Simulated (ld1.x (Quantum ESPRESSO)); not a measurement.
**nitrogen (N) RRKJ: all-electron and pseudo phase curves**

```
Element                 : nitrogen (N)
Generator               : ld1.x (Quantum ESPRESSO) 7.5
Type                    : norm-conserving RRKJ (Kleinman–Bylander form)
Functional              : LDA (PZ)
Relativity              : non-relativistic
Frozen core             : [He]
Valence charge          : 5
Reference configuration : 2s2 2p3
Partial waves           : 2s (bound): rc 0.95 bohr; 2p (bound): rc 2.30 bohr; 3d channel at 0.05 Ry: rc 2.20 bohr
Local potential         : all-electron potential smoothed inside 2.00 bohr (lloc = -2)
Core correction         : none
rho0                    : 0.02
```

The phase is arctan(r·u′/u) with u = r·R(r), unwrapped; energies in Ry, scanned from -3 to 5 Ry. A pole is an energy at which the radial function vanishes at the test radius. The pseudo phase is shifted by a multiple of π to meet the all-electron one at the reference energy, and phase errors are pseudo minus all-electron; the curves can meet again beyond the range given. Levels narrower than the energy grid can be missing from the lists of poles.

```
channel  radius (bohr)  reference energy (Ry)  poles, all-electron  poles, pseudo  unbroken range about the reference energy with phases within 0.05 rad  phase error 1 Ry above the reference energy (rad)
      s           2.48                  -1.35          -1.10, 4.85    -1.10, 4.80                                                        the whole range                                             +0.002
      p           2.48                  -0.53          -0.21, 4.78          -0.20                                                              below 0.9                                             +0.024
      d           2.48                   0.05                 3.50           3.58                                                        the whole range                                             +0.002
```

Phases in the s channel:

```tsv
E (Ry)	all-electron	pseudo
-3.00	1.296	1.296
-2.52	1.246	1.247
-2.04	1.131	1.131
-1.56	0.210	0.211
-1.08	-1.583	-1.583
-0.60	-1.762	-1.760
-0.12	-1.864	-1.862
0.36	-1.983	-1.978
0.84	-2.185	-2.174
1.32	-2.654	-2.622
1.80	-3.583	-3.539
2.28	-4.179	-4.161
2.76	-4.419	-4.411
3.24	-4.538	-4.535
3.72	-4.610	-4.610
4.20	-4.661	-4.662
4.68	-4.700	-4.703
```

Timing: the calculation behind this took 1.6 s of wall time on one thread (processor not recorded).
